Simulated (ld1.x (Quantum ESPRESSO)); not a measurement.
## Pseudopotential generation for Bi (Z = 83): ultrasoft, revPBE, non-relativistic.

```
Element                 : Bi
Generator               : ld1.x (Quantum ESPRESSO) 7.5
Type                    : ultrasoft
Functional              : revPBE
Relativity              : non-relativistic
Frozen core             : [Xe] 4f14 5d10
Valence charge          : 5
Reference configuration : 6s2 6p1 (charge +2)
Partial waves           : 6s (bound): rcut 0.75, rcutus 1.05 bohr; 6s channel at 0.3 Ry: rcut 0.75, rcutus 1.05 bohr; 6p (bound): rcut 2.55, rcutus 2.85 bohr; 6p channel at -0.25 Ry: rcut 2.55, rcutus 2.85 bohr; 6d channel at 0.1 Ry: rcut 1.95, rcutus 2.55 bohr
Local potential         : all-electron potential smoothed inside 1.00 bohr (lloc = -1)
Core correction         : a·sin(br)/r model core, default radius (core density twice the valence density)
Augmentation charge     : built from norm-conserving waves at rcut, not smoothed further
```

All-electron outer shells of the reference configuration (revPBE, non-relativistic, ld1.x):

```json
{"shell": "6s", "level (eV)": "-26.63", "outermost node (bohr)": "1.10", "outermost maximum (bohr)": "2.05"}
{"shell": "6p", "level (eV)": "-18.91", "outermost node (bohr)": "1.18", "outermost maximum (bohr)": "2.35"}
```

Task: Is a potential produced?

Result: No. ld1.x (Quantum ESPRESSO) 7.5 stopped with "run_pseudo: Errors in PS-KS equation": the pseudo-atom solver did not find the valence states with the expected number of nodes, which is the usual sign of a ghost state. The 6s radius of 0.75 bohr lies inside the outermost node of the all-electron wave at 1.10 bohr. Before that it printed "Warning: n=1, l=0 expected 0 nodes, found 1".

Time and hardware: the run behind this lasted 0.55 s of wall time on one thread (processor not recorded).
